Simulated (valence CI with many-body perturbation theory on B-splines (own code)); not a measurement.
# Energy levels of Es86+

Computed by relativistic CI+MBPT: three valence electrons over a frozen Dirac-Fock core [Ne], a basis of 11 s, 11 p, 10 d, 8 f, 5 g, 2 h functions for each j, with the one-electron correlation potential Σ1 (screened to all orders), the two-electron term Σ2, the three-electron term Σ3, Breit, model QED; selected single and double excitations, second order for the rest, scaled by the run's own slope (own B-spline code, finite nucleus).

No measured spectrum was set against this ion. As an estimate, large intervals hold to a few tenths of a per cent, small ones and those within an open d or f shell to about a per cent.

Levels 46 to 90 of 154, with energies above the lowest level, (3s^2 3p1/2) J=1/2. "Leading %" is the weight of the configuration and term that name the level; weights of strongly mixed levels are sums over their largest components and can fall short, so below about 35 % the name and the second component can differ from the true leading terms, or belong to a minority configuration. In the jj column 3d3/2^4 stands for four electrons in 3d with j = 3/2. Lifetimes count E1, E2, E3, M1 and M2 decay at the calculated energies, and are blank where another channel may lead or the interval is too uncertain; long ones can be off by a factor of two.

| No. | Configuration | Term | J | E (eV) | Leading % | Leading jj | Lifetime |
| --- | --- | --- | --- | --- | --- | --- | --- |
| 46 | 3s3p3d | ²F° | 7/2 | 3996.0 | 70 | 3s 3p3/2 3d5/2 (100 %) | 23.2 fs |
| 47 | 3s3p3d | ²P° | 1/2 | 4006.0 | 82 | 3s 3p3/2 3d5/2 (98 %) | 333 fs |
| 48 | 3s3d² | ⁴F | 5/2 | 4006.7 | 26 | 3s 3d3/2^2 (61 %) | 11.0 fs |
| 49 | 3s3p3d | ²P° | 3/2 | 4023.2 | 72 | 3s 3p3/2 3d5/2 (100 %) | 22.3 fs |
| 50 | 3s3p3d | ²D° | 5/2 | 4025.6 | 61 | 3s 3p3/2 3d5/2 (98 %) | 23.3 fs |
| 51 | 3s3d² | ⁴P | 1/2 | 4032.4 | 39 | 3s 3d3/2^2 (73 %) | 11.3 fs |
| 52 | 3p3d² | ⁴G° | 5/2 | 4205.5 | 50 | 3p1/2 3d3/2^2 (100 %) | 124 fs |
| 53 | 3p²3d | ⁴D | 7/2 | 4227.2 | 48 | 3p1/2 3p3/2 3d5/2 (94 %) | 39.8 fs |
| 54 | 3p²3d | ²G | 9/2 | 4233.4 | 55 | 3p1/2 3p3/2 3d5/2 (83 %) | 99.6 fs |
| 55 | 3p²3d | ²P | 3/2 | 4243.2 | 50 | 3p1/2 3p3/2 3d5/2 (91 %) | 48.1 fs |
| 56 | 3p²3d | ²D | 5/2 | 4246.4 | 38 | 3p1/2 3p3/2 3d5/2 (82 %) | 72.7 fs |
| 57 | 3s3d² | ⁴F | 7/2 | 4257.4 | 34 | 3p1/2 3p3/2 3d5/2 (53 %) | 72.1 fs |
| 58 | 3p²3d | ⁴P | 5/2 | 4267.1 | 44 | 3p1/2 3p3/2 3d5/2 (91 %) | 36.1 fs |
| 59 | 3p3d² | ²P° | 1/2 | 4271.9 | 50 | 3p1/2 3d3/2^2 (100 %) | 36.6 fs |
| 60 | 3p3d² | ²D° | 3/2 | 4273.3 | 43 | 3p1/2 3d3/2^2 (100 %) | 18.8 fs |
| 61 | 3p²3d | ²P | 1/2 | 4279.1 | 37 | 3p1/2 3p3/2 3d5/2 (73 %) | 134 fs |
| 62 | 3s3d² | ⁴F | 5/2 | 4281.3 | 56 | 3s 3d3/2 3d5/2 (96 %) | 32.1 fs |
| 63 | 3p²3d | ²D | 3/2 | 4287.5 | 44 | 3p1/2 3p3/2 3d5/2 (83 %) | 39.1 fs |
| 64 | 3s3d² | ⁴F | 7/2 | 4291.4 | 43 | 3s 3d3/2 3d5/2 (64 %) | 27.7 fs |
| 65 | 3s3d² | ⁴P | 3/2 | 4291.6 | 78 | 3s 3d3/2 3d5/2 (98 %) | 36.2 fs |
| 66 | 3s3d² | ²G | 9/2 | 4310.8 | 60 | 3s 3d3/2 3d5/2 (82 %) | 20.9 fs |
| 67 | 3s3d² | ²G | 7/2 | 4320.6 | 57 | 3s 3d3/2 3d5/2 (82 %) | 22.6 fs |
| 68 | 3s3d² | ²F | 5/2 | 4321.3 | 41 | 3s 3d3/2 3d5/2 (76 %) | 18.4 fs |
| 69 | 3s3d² | ²P | 3/2 | 4332.7 | 35 | 3s 3d3/2 3d5/2 (74 %) | 18.3 fs |
| 70 | 3s3d² | ²P | 1/2 | 4345.2 | 47 | 3s 3d3/2 3d5/2 (72 %) | 17.0 fs |
| 71 | 3p3d² | ⁴G° | 7/2 | 4534.0 | 53 | 3p1/2 3d3/2 3d5/2 (100 %) | 711 fs |
| 72 | 3p3d² | ²D° | 5/2 | 4538.5 | 24 | 3p1/2 3d3/2 3d5/2 (100 %) | 382 fs |
| 73 | 3p3d² | ⁴D° | 3/2 | 4548.2 | 41 | 3p1/2 3d3/2 3d5/2 (100 %) | 523 fs |
| 74 | 3p3d² | ⁴P° | 1/2 | 4553.3 | 50 | 3p1/2 3d3/2 3d5/2 (100 %) | 638 fs |
| 75 | 3p3d² | ²H° | 9/2 | 4554.6 | 56 | 3p1/2 3d3/2 3d5/2 (100 %) | 808 fs |
| 76 | 3s3d² | ⁴F | 9/2 | 4589.0 | 74 | 3s 3d5/2^2 (99 %) | 350 fs |
| 77 | 3p3d² | ²D° | 5/2 | 4593.3 | 28 | 3p1/2 3d3/2 3d5/2 (100 %) | 28.6 fs |
| 78 | 3p3d² | ²F° | 7/2 | 4600.9 | 50 | 3p1/2 3d3/2 3d5/2 (100 %) | 30.1 fs |
| 79 | 3p3d² | ²P° | 3/2 | 4609.6 | 34 | 3p1/2 3d3/2 3d5/2 (100 %) | 26.9 fs |
| 80 | 3s3d² | ²D | 5/2 | 4611.9 | 50 | 3s 3d5/2^2 (99 %) | 305 fs |
| 81 | 3s3d² | ²F | 7/2 | 4623.7 | 63 | 3s 3d5/2^2 (98 %) | 267 fs |
| 82 | 3s3d² | ²P | 3/2 | 4632.1 | 44 | 3s 3d5/2^2 (98 %) | 243 fs |
| 83 | 3s3d² | ²S | 1/2 | 4658.7 | 63 | 3s 3d5/2^2 (99 %) | 244 fs |
| 84 | 3p3d² | ⁴D° | 7/2 | 4877.4 | 41 | 3p1/2 3d5/2^2 (100 %) | 387 fs |
| 85 | 3p3d² | ²G° | 9/2 | 4886.0 | 37 | 3p1/2 3d5/2^2 (100 %) | 457 fs |
| 86 | 3p3d² | ²P° | 3/2 | 4895.0 | 30 | 3p1/2 3d5/2^2 (100 %) | 352 fs |
| 87 | 3p3d² | ²F° | 5/2 | 4899.8 | 39 | 3p1/2 3d5/2^2 (100 %) | 383 fs |
| 88 | 3p3d² | ²P° | 1/2 | 4936.5 | 70 | 3p1/2 3d5/2^2 (100 %) | 303 fs |
| 89 | 3p³ | ²P° | 3/2 | 5202.7 | 50 | 3p3/2^3 (100 %) | 9.90 fs |
| 90 | 3p²3d | ²D | 3/2 | 5483.3 | 31 | 3p3/2^2 3d3/2 (100 %) | 10.7 fs |

The run behind this needed 28 s (wall time) on one thread of AMD EPYC 9R45 (Zen 5). The host was shared with other jobs.
